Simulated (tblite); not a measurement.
Species: C6H13OP.
Z-matrix (Å and degrees, GFN2-xTB geometry), rows numbered from 1:
```
C 
C   1  1.3206
C   2  1.4881  1  124.48
P   3  1.8509  2  106.95  1   114.44
C   4  1.8331  3  104.87  2   -64.89
O   4  1.4678  3  113.33  2    59.45
C   4  1.8464  3  105.87  2  -175.44
C   7  1.5202  4  109.87  3   -71.77
H   1  1.0762  2  121.99  3  -178.63
H   1  1.0785  2  121.80  3     2.12
H   2  1.0819  1  120.78  3   177.58
H   3  1.0893  2  112.01  1    -7.41
H   3  1.0932  2  110.36  1  -130.25
H   5  1.0853  4  112.26  3   -57.27
H   5  1.0885  4  107.84  3    63.98
H   5  1.0881  4  107.86  3  -178.71
H   7  1.0938  4  105.78  3   169.43
H   7  1.0901  4  110.70  3    52.04
H   8  1.0885  7  109.25  4   -48.83
H   8  1.0883  7  110.99  4  -168.82
H   8  1.0883  7  110.94  4    70.61
```

Level: GFN2-xTB in tblite, geometry and Hessian alike; calculated harmonic values, unscaled, isolated species. Against measured fundamentals such values can be off by several per cent, at times by over 20. One conformer, not necessarily the lowest.

Harmonic wavenumbers (cm⁻¹): 41.3, 63.2, 70.4, 137.3, 145.1, 168.5, 192.8, 219.3, 260.4, 273.6, 344.6, 402.7, 410.0, 580.9, 663.0, 715.9, 742.9, 760.1, 814.7, 845.6, 856.3, 891.6, 948.5, 971.2, 1006.9, 1015.7, 1042.4, 1076.9, 1155.9, 1181.2, 1216.9, 1251.3, 1264.8, 1281.5, 1311.6, 1401.5, 1405.9, 1421.5, 1427.7, 1437.2, 1437.7, 1492.8, 1496.0, 1711.1, 2940.8, 2944.0, 2977.5, 2987.7, 3009.9, 3012.5, 3021.9, 3027.5, 3032.9, 3040.1, 3066.1, 3093.6, 3128.5.

A = 2712, B = 1087, C = 996.2 MHz; mass 132.070 u (most abundant isotopes); point group C1, symmetry number 1.

Q: Zero-point energy?

A: ½Σν̃ = 38420 cm⁻¹ = 459.60 kJ/mol.

Q: Entropy at 273.15 K, 1 bar (ideal gas, RRHO, classical rotation)?

A: Translation 167.94, rotation 120.59, vibration 136.22: S = 424.8 J/(mol K).

Q: And Cp and H(273.15 K) − H(0)?

A: Cp = 164.61 J/(mol K), of which vibrations give 131.35 (their classical limit is 57 R = 473.9); H(273.15 K) − H(0) = 28.27 kJ/mol without the zero-point energy, 19.18 from vibrations.

Q: Blend soft modes into free rotors: weight 1/[1 + (100 cm⁻¹/ν̃)⁴] for the oscillator and the rest for a rotor with moment μB/(μ + B), μ = h/(8π²ν), B = 10⁻⁴⁴ kg m². What vibrational entropy results?

A: 124.09 J/(mol K) in place of 136.22, which changes −T·S at 273.15 K by +3.31 kJ/mol.

Q: What must be added to the electronic energy to get the Gibbs energy at 273.15 K and 1 bar?

A: ZPE + [H(273.15 K) − H(0)] − T·S = 459.60 + 28.27 − 116.02 = 371.85 kJ/mol.

Q: How do the functions run with temperature in this model?

A: 
```tsv
T (K)	S (J/(mol K))	Cp (J/(mol K))	H − H(0) (kJ/mol)	G − H(0) (kJ/mol)	ln q(vib)
50	249.8	61.6	2.25	-10.24	0.73
100	302.1	91.2	6.10	-24.11	2.31
298.15	439.6	175.7	32.52	-98.56	8.71
373.15	482.7	208.6	46.94	-133.16	10.97
500	550.8	257.6	76.62	-198.76	14.69
750	669.4	327.3	150.36	-351.70	21.66
1000	770.4	374.2	238.42	-532.00	28.09
```

q(vib) and H(0) count from the zero-point level.

Q: Which modes carry the vibrational entropy at 273.15 K?

A: 41.3 cm⁻¹: 21.01; 63.2 cm⁻¹: 17.50; 70.4 cm⁻¹: 16.61; 137.3 cm⁻¹: 11.19; 145.1 cm⁻¹: 10.75; 168.5 cm⁻¹: 9.57 J/(mol K); the other 51 give 49.59 together.

Hindered rotation and anharmonicity are outside this model. Other conformers, if any are populated, would add a mixing term that is left out. The structure is chiral; the term R ln 2 for an equal mix with its mirror image is left out.

Timing: the GFN2-xTB harmonic vibrations run behind this (21 atoms in its input) needed 0.86 s on one thread of Arm Neoverse V1. The host was shared with other jobs, which can slow a run.
